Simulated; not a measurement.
Steps of a relaxation of `[CH3][GeH2][CH2]Cl` with RKS PBE-D4/def2-SVP.

```sh
$ dft run in.yaml --threads 4 --pin off --events-out ev --progress --plain --max-ram 10444MiB
```

```yaml
crystal:
  periodic: [false, false, false]
  atoms:
    - {symbol: C, position_ang: [-1.532400, 0.304500, 0.188300]}
    - {symbol: Ge, position_ang: [0.267800, 0.148200, 0.733000]}
    - {symbol: C, position_ang: [1.278600, -0.612600, -0.734400]}
    - {symbol: Cl, position_ang: [1.369000, 0.504500, -2.114800]}
    - {symbol: H, position_ang: [-2.173000, 0.763100, 0.995600]}
    - {symbol: H, position_ang: [-1.989300, -0.626600, -0.107400]}
    - {symbol: H, position_ang: [-1.606500, 1.035500, -0.691500]}
    - {symbol: H, position_ang: [0.376900, -0.773900, 1.955900]}
    - {symbol: H, position_ang: [0.854800, 1.555200, 1.152700]}
    - {symbol: H, position_ang: [2.359300, -0.767400, -0.360700]}
    - {symbol: H, position_ang: [0.860100, -1.587500, -0.996100]}
basis:
  gaussian: {orbitals: def2-SVP}
hamiltonian: {xc: pbe, dispersion: d4}
relax: {f_tol: 0.03, max_steps: 200}
```

Positions (Å) and forces (eV/Å) along the path, 6 of 6 steps:

```xyz
11
step=1 energy=-71199.4860 eV
C    -1.532    0.304    0.188   -1.491    2.279   -0.477
Ge    0.268    0.148    0.733    0.719    0.725    0.818
C     1.279   -0.613   -0.734    2.123    0.015    0.870
Cl    1.369    0.504   -2.115   -0.173    0.093   -0.426
H    -2.173    0.763    0.996    0.349   -0.311   -0.340
H    -1.989   -0.627   -0.107   -0.326   -0.920   -0.273
H    -1.607    1.036   -0.692    0.125   -0.771    0.716
H     0.377   -0.774    1.956    0.092   -0.301    0.262
H     0.855    1.555    1.153   -0.112   -0.386   -0.206
H     2.359   -0.767   -0.361   -1.164   -0.032   -0.506
H     0.860   -1.587   -0.996   -0.143   -0.390   -0.438
11
step=2 energy=-71199.6710 eV
C    -1.581    0.351    0.190   -0.601    0.659   -0.324
Ge    0.254    0.141    0.757    0.444    0.145    0.346
C     1.346   -0.607   -0.702    0.508   -0.272    0.209
Cl    1.317    0.480   -2.125   -0.011    0.119   -0.213
H    -2.212    0.804    0.989    0.177   -0.112   -0.077
H    -2.037   -0.606   -0.102   -0.069   -0.273   -0.050
H    -1.629    1.039   -0.693    0.089   -0.260    0.265
H     0.386   -0.825    1.970   -0.039   -0.015    0.036
H     0.863    1.522    1.130   -0.018   -0.037    0.029
H     2.413   -0.764   -0.393   -0.427    0.142   -0.093
H     0.947   -1.593   -1.000   -0.052   -0.096   -0.128
11
step=3 energy=-71199.6961 eV
C    -1.583    0.361    0.178   -0.120   -0.036   -0.022
Ge    0.266    0.146    0.783    0.006   -0.083   -0.014
C     1.341   -0.610   -0.706   -0.051   -0.147    0.043
Cl    1.277    0.475   -2.142   -0.001    0.056   -0.033
H    -2.200    0.825    0.970   -0.023    0.008    0.020
H    -2.034   -0.616   -0.094    0.062    0.037    0.041
H    -1.604    1.014   -0.715    0.032    0.014   -0.033
H     0.367   -0.829    1.997   -0.013    0.021   -0.039
H     0.877    1.516    1.176    0.026    0.015    0.004
H     2.397   -0.733   -0.405    0.105    0.034   -0.024
H     0.962   -1.605   -1.021   -0.023    0.081    0.056
11
step=4 energy=-71199.6994 eV
C    -1.585    0.364    0.175    0.002   -0.044   -0.011
Ge    0.266    0.140    0.786   -0.013   -0.019    0.007
C     1.345   -0.610   -0.702   -0.058   -0.042    0.022
Cl    1.252    0.485   -2.134    0.005    0.016   -0.026
H    -2.204    0.849    0.955    0.004    0.002    0.003
H    -2.033   -0.620   -0.073    0.019    0.030    0.019
H    -1.591    0.994   -0.734    0.004    0.006   -0.016
H     0.355   -0.840    1.995   -0.006    0.005   -0.011
H     0.888    1.505    1.185    0.009    0.008    0.009
H     2.409   -0.721   -0.421    0.030    0.016   -0.003
H     0.962   -1.603   -1.012    0.004    0.023    0.007
11
step=5 energy=-71199.7000 eV
C    -1.582    0.365    0.172    0.014   -0.024   -0.002
Ge    0.266    0.135    0.791   -0.010    0.000   -0.006
C     1.344   -0.608   -0.701   -0.044   -0.014    0.014
Cl    1.229    0.483   -2.135    0.007    0.008   -0.015
H    -2.198    0.866    0.944   -0.005    0.002    0.005
H    -2.036   -0.618   -0.063    0.006    0.014    0.011
H    -1.579    0.983   -0.746    0.003    0.001   -0.010
H     0.349   -0.852    1.995   -0.003    0.001   -0.007
H     0.890    1.496    1.197    0.004    0.003    0.009
H     2.412   -0.702   -0.428    0.021    0.004   -0.002
H     0.970   -1.605   -1.006    0.006    0.006    0.003
11
step=6 energy=-71199.7004 eV
C    -1.580    0.366    0.171    0.000    0.022   -0.010
Ge    0.265    0.132    0.794   -0.001   -0.009    0.011
C     1.344   -0.604   -0.701    0.005    0.025   -0.002
Cl    1.211    0.482   -2.141    0.003   -0.003    0.000
H    -2.191    0.896    0.928    0.009   -0.009   -0.013
H    -2.043   -0.618   -0.036    0.001    0.006    0.003
H    -1.568    0.959   -0.765   -0.007   -0.013    0.015
H     0.340   -0.868    1.986    0.004   -0.003    0.004
H     0.893    1.486    1.222   -0.003   -0.005   -0.009
H     2.416   -0.683   -0.435   -0.012   -0.005    0.000
H     0.980   -1.606   -1.001    0.001   -0.006    0.000
```

It took 9 s on 4 threads of an Arm Neoverse V1 on a shared host, with 0.17 GiB of host memory at the peak.
